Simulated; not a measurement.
Born–Oppenheimer molecular dynamics of C4H12ClGa (18 atoms, charge 0, multiplicity 1). It starts at the highest image of a converged band. Of that band: A structure lower than the first end lies on the path between it and the top, so the climb from that side starts below the end, which may itself be a saddle point or a shallow side well. The top lies less than 8 meV above the higher end, about what the thresholds resolve: that end is a shoulder or a very shallow well. A vibrational analysis at the climbing image gives one clearly imaginary mode, 171i cm⁻¹: a first-order saddle point.

Theory: RKS PBE/def2-SVP.

```yaml
ensemble: NVE (velocity Verlet)
time_step: 0.5 fs
steps_asked: 200
starting_velocities_drawn_for: 100 K
seed: 2515
```

First frame:

```xyz
18
Properties=species:S:1:pos:R:3
Ga 0.115 -0.377 -0.318
Cl -0.284 1.457 1.653
C 1.924 0.120 -0.974
H 2.197 -0.627 -1.752
H 1.812 1.086 -1.514
C 3.003 0.213 0.110
H 3.988 0.511 -0.310
H 2.736 0.958 0.887
H 3.151 -0.757 0.629
C -1.659 -0.589 -1.190
H -1.834 -1.685 -1.270
H -2.414 -0.218 -0.465
C -1.814 0.094 -2.555
H -2.823 -0.075 -2.990
H -1.674 1.193 -2.488
H -1.078 -0.281 -3.297
H 0.167 -1.110 1.205
H -0.045 0.032 1.677
```

(1) What does the run give?

(2) What happens to the structure?

(3) How do temperature and energy run in time?

Results:

(1) The run went to its last step.

```
steps done                                               : 200
time covered                                             : 100 fs
mean temperature over the second half                    : 59 K
spread of the potential energy over the second half      : 1.0 meV per atom
mean potential energy of the second half above the start : 4.7 meV per atom
```

The conserved energy stayed within 0.044 meV per atom of its start (net change 0.019 meV per atom), so the integration is sound. A run of 0.1 ps of so small a system gives no equilibrium averages. The orbitals stay closed-shell, which can raise the energy where a bond breaks towards radicals; this wasn't checked here.

(2) The step under study would form Ga1–H17, Cl2–H18 and break Ga1–Cl2, H17–H18. These pairs go: Ga1–H17 1.69 → 1.64 Å, Cl2–H18 1.45 → 1.35 Å, Ga1–Cl2 2.72 → 3.05 Å, H17–H18 1.25 → 1.64 Å. In the last frame they stand as after the step (other bonds may differ from the relaxed reactants and products). It ends as C4H11Ga + ClH. Pairs count as bonded within 1.25 times the sum of covalent radii (0.12 Å more for H–H). The details hang on the random start.

(3) 
```tsv
time (fs)	T (K)	potential energy less start (eV)	conserved less start (meV/atom)
0.0	100	0.000	0.00
3.0	70	0.062	0.04
6.0	63	0.076	0.01
9.0	56	0.092	0.04
12.0	81	0.040	0.01
15.0	73	0.057	0.03
18.0	65	0.073	0.02
21.0	61	0.081	0.02
24.0	61	0.082	0.03
27.0	63	0.076	0.01
30.0	50	0.104	0.04
33.0	65	0.072	0.01
36.0	57	0.089	0.04
39.0	64	0.074	0.01
42.0	48	0.108	0.04
45.0	61	0.081	0.01
48.0	51	0.101	0.03
51.0	57	0.089	0.02
54.0	60	0.083	0.03
57.0	69	0.064	0.02
60.0	62	0.078	0.02
63.0	46	0.112	0.03
66.0	56	0.091	0.02
69.0	68	0.067	0.03
72.0	79	0.043	0.01
75.0	58	0.087	0.03
78.0	52	0.099	0.02
81.0	52	0.099	0.03
84.0	69	0.064	0.01
87.0	62	0.080	0.03
90.0	56	0.090	0.02
93.0	51	0.101	0.03
96.0	56	0.090	0.02
99.0	52	0.099	0.02
```

The run took 3 min on 4 threads of AMD EPYC 9R45 96-Core Processor (Zen 5), on a shared host, peak memory 0.27 GiB.
